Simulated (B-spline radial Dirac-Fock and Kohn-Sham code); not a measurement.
**Magnetic form factor of the 5f shell of Pa⁺**

System: the Pa⁺ ion in the configuration 1s2 2s2 2p6 3s2 3p6 3d10 4s2 4p6 4d10 4f14 5s2 5p6 5d10 5f1 6s2 6p6 6d1 7s2 (not the ground configuration).

The computed values come from a radial atomic solver: relativistic Hartree-Fock (Dirac-Fock) wave functions, averaged over the configuration. ⟨j_K⟩ is the integral of the 5f radial density with the spherical Bessel function j_K(4πsr), s = sin θ/λ.

| s (Å⁻¹) | ⟨j0⟩ | ⟨j2⟩ | ⟨j4⟩ | ⟨j6⟩ |
| --- | --- | --- | --- | --- |
| 0 | 1.0000 | 0.0000 | 0.0000 | 0.0000 |
| 0.05 | 0.9564 | 0.0172 | 0.0001 | 0.0000 |
| 0.1 | 0.8384 | 0.0618 | 0.0020 | 0.0001 |
| 0.15 | 0.6770 | 0.1169 | 0.0085 | 0.0005 |
| 0.2 | 0.5059 | 0.1661 | 0.0207 | 0.0020 |
| 0.25 | 0.3498 | 0.1992 | 0.0376 | 0.0053 |
| 0.3 | 0.2218 | 0.2136 | 0.0564 | 0.0107 |
| 0.35 | 0.1253 | 0.2113 | 0.0743 | 0.0179 |
| 0.4 | 0.0579 | 0.1966 | 0.0891 | 0.0263 |
| 0.45 | 0.0146 | 0.1741 | 0.0996 | 0.0351 |
| 0.5 | -0.0103 | 0.1480 | 0.1056 | 0.0435 |
| 0.6 | -0.0248 | 0.0957 | 0.1052 | 0.0571 |
| 0.7 | -0.0165 | 0.0532 | 0.0933 | 0.0646 |
| 0.8 | -0.0026 | 0.0241 | 0.0758 | 0.0660 |
| 0.9 | 0.0094 | 0.0069 | 0.0573 | 0.0626 |
| 1 | 0.0172 | -0.0016 | 0.0404 | 0.0561 |
| 1.1 | 0.0208 | -0.0042 | 0.0266 | 0.0479 |
| 1.2 | 0.0212 | -0.0036 | 0.0160 | 0.0392 |
| 1.4 | 0.0166 | 0.0016 | 0.0035 | 0.0235 |
| 1.6 | 0.0101 | 0.0065 | -0.0009 | 0.0120 |

Radial moments of the shell: ⟨r²⟩ = 2.431, ⟨r⁴⟩ = 11.79, ⟨r⁶⟩ = 106.3 in powers of bohr.
